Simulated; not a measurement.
Correlation energies from several functionals, in hartree. Species: Rg [Rn] 5f14 6d10 7s1; Cu+ [Ar] 3d10; Bi4+ [Xe] 4f14 5d10 6s1; Tl2+ [Xe] 4f14 5d10 6s1. Calculated with a radial shooting solver on a logarithmic mesh with Libxc functionals: non-relativistic Kohn-Sham, exchange-only B88, spin-polarised, spherical densities, point nucleus. Every spin shell is full or empty, so the densities are truly spherical. Functionals are evaluated on that one density, not self-consistently.

| functional | Rg | Cu+ | Bi4+ | Tl2+ |
|---|---|---|---|---|
| PW92 | -12.083 | -2.5121 | -8.4676 | -8.3443 |
| VWN5 | -12.129 | -2.5241 | -8.5022 | -8.3785 |
| PZ | -12.100 | -2.5076 | -8.4749 | -8.3507 |
| PBE | -7.3456 | -1.3238 | -4.9794 | -4.9135 |
| PBEsol | -8.1591 | -1.5166 | -5.5666 | -5.4955 |
| LYP | -6.1959 | -1.3494 | -4.3754 | -4.3354 |
| P86 | -8.2080 | -1.5001 | -5.5873 | -5.5143 |
| AM05 | -11.465 | -2.3124 | -7.9901 | -7.8681 |
| OP (B88) | -6.1154 | -1.3050 | -4.3036 | -4.2571 |
| SCAN | -7.3992 | -1.3397 | -4.9923 | -4.9382 |
| Tao-Mo | -7.2174 | -1.2615 | -4.8716 | -4.8051 |

Run times: 4 timed runs behind this needed 0.25 to 0.52 s of wall time each, on one thread (processor not recorded).
